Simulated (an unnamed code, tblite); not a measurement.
Isomers of Hg3TeBr4 (singlet), found by a short tight-binding search and relaxed with PBE-D4/def2-SVP in the unnamed code.

In the def2 sets Hg, Te take a core potential; there is no spin–orbit coupling. The xTB rows come from tblite.

Other spin states weren't relaxed.

A:

```xyz
8

Hg   -2.0445    0.4906   -0.6578
Hg    1.5858   -0.5968   -1.5331
Hg    0.4331   -0.6061    2.1894
Te   -0.0651   -2.0665   -0.0076
Br    3.2143    0.6829   -2.8684
Br   -2.7700    0.7982    1.6959
Br   -1.3707    0.6497   -3.0447
Br    1.0172    0.6481    4.2263
```

B:

```xyz
8

Hg    1.6862    0.3051   -1.3026
Hg   -0.5281    1.6419    1.3090
Hg   -1.6274   -1.1756   -0.8143
Te   -0.8464    1.4031   -1.4379
Br    4.0361   -0.3053   -1.7443
Br    0.6355   -1.0836    1.1551
Br   -0.5629    2.5653    3.6005
Br   -2.7930   -3.3510   -0.7655
```

Question: Estimate which lies lowest at each level, and how far above it the others are (kJ/mol).

Answer: 
```json
{"level": "GFN1-xTB", "A": "52.0", "B": "0.0"}
{"level": "GFN2-xTB", "A": "8.2", "B": "0.0"}
{"level": "PBE-D4/def2-TZVP", "A": "0.0", "B": "10.4"}
{"level": "r2SCAN-D4/def2-TZVP", "A": "0.0", "B": "12.2"}
{"level": "PBE0-D4/def2-TZVP", "A": "0.0", "B": "14.7"}
```
Point groups (tolerance 0.1 Å): A not assigned, B not assigned. Lower isomers may exist.

Cost (inputs of 8 atoms), on Intel Xeon at 2.7 GHz: PBE0-D4/def2-TZVP single point in the unnamed code (2 runs), 20 to 29 s each on 6 threads. The hosts were shared, and the unnamed code was a development build.
